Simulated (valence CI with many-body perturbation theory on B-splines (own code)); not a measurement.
## Level structure of Rf+

Computed by configuration interaction combined with many-body perturbation theory (CI+MBPT): three valence electrons over a frozen Dirac-Fock core [Rn] 5f14, a basis of 9 s, 9 p, 10 d, 8 f, 5 g, 3 h, 1 i functions for each j, with the one-electron correlation potential Σ1, the two-electron term Σ2, the three-electron term Σ3, Breit, model QED; selected CI, second order for the rest, scaled by the run's own slope (own B-spline code, finite nucleus).

With an open or low-lying d shell, typical errors are a few hundred cm⁻¹, and configurations can be misplaced against each other by 1,000 to 3,000.

Levels 46 to 69 of 69, with energies above the lowest level, 6d 7s2 2D_3/2. "Leading %" is the weight of the configuration and term that name the level; weights of strongly mixed levels are sums over their largest components and can fall short. In the jj column 3d3/2^4 stands for four electrons in 3d with j = 3/2.

```csv
No.,Configuration,Term,J,E (eV),Leading %,g,Leading jj
46,6d 7s 7p,4P°,5/2,6.833,36,1.282,6d5/2 7s 7p3/2 (65 %)
47,6d 7s 7p,2P°,1/2,6.882,61,0.649,6d3/2 7s 7p3/2 (64 %)
48,6d3,2H,11/2,6.895,98,1.091,6d3/2 6d5/2^2 (98 %)
49,6d2 7p,4G°,7/2,6.903,57,1.053,6d3/2 6d5/2 7p1/2 (68 %)
50,6d 7s 7p,2F°,5/2,6.905,51,0.900,6d3/2 7s 7p3/2 (50 %)
51,6d 7s 7p,2D°,3/2,7.110,23,1.049,6d5/2 7s 7p3/2 (46 %)
52,6d 7s 7p,2F°,7/2,7.135,57,1.208,6d5/2 7s 7p3/2 (65 %)
53,6d3,2D,5/2,7.201,79,1.210,6d3/2 6d5/2^2 (63 %)
54,6d3,2P,1/2,7.298,64,0.879,6d3/2 6d5/2^2 (63 %)
55,6d2 7p,2D°,5/2,7.299,19,1.116,6d3/2 6d5/2 7p1/2 (45 %)
56,6d3,2G,9/2,7.302,60,1.086,6d5/2^3 (79 %)
57,6d 7s 7p,2F°,7/2,7.403,38,1.131,6d5/2 7s 7p3/2 (40 %)
58,6d2 7p,4F°,3/2,7.456,44,0.786,6d3/2^2 7p3/2 (21 %)
59,6d3,2F,5/2,7.491,68,0.959,6d3/2 6d5/2^2 (46 %)
60,6d2 7p,4D°,1/2,7.625,42,0.745,6d3/2^2 7p1/2 (57 %)
61,6d3,2F,7/2,7.650,87,1.134,6d3/2 6d5/2^2 (79 %)
62,6d2 7p,4G°,9/2,7.669,37,1.133,6d3/2 6d5/2 7p1/2 (69 %)
63,6d 7s 7p,2P°,3/2,7.801,42,1.275,6d5/2 7s 7p3/2 (49 %)
64,6d 7s 7p,2P°,1/2,7.821,61,0.906,6d5/2 7s 7p3/2 (60 %)
65,6d 7s 7p,2D°,5/2,7.870,35,1.117,6d5/2 7s 7p3/2 (34 %)
66,6d2 7p,4D°,1/2,7.876,39,1.354,6d3/2 6d5/2 7p1/2 (89 %)
67,7s 7p2,4P,1/2,7.879,67,2.394,7s 7p1/2^2 (66 %)
68,6d3,2P,3/2,7.912,54,1.231,6d5/2^3 (46 %)
69,6d2 7p,4D°,3/2,7.932,51,1.189,6d3/2 6d5/2 7p1/2 (73 %)
```

Names give the largest LS component (configuration and term), which can be under half, so a name can repeat, a term be missing and a line seem to break the LS rules; names also repeat where a configuration has a term twice.

Where two levels of one J and parity lie close, their mixing, g and order are uncertain.

Timing: the calculation behind this took 3.7 min of wall time on one thread of Intel Xeon at 2.3 GHz. The host was shared, so the time is rough.
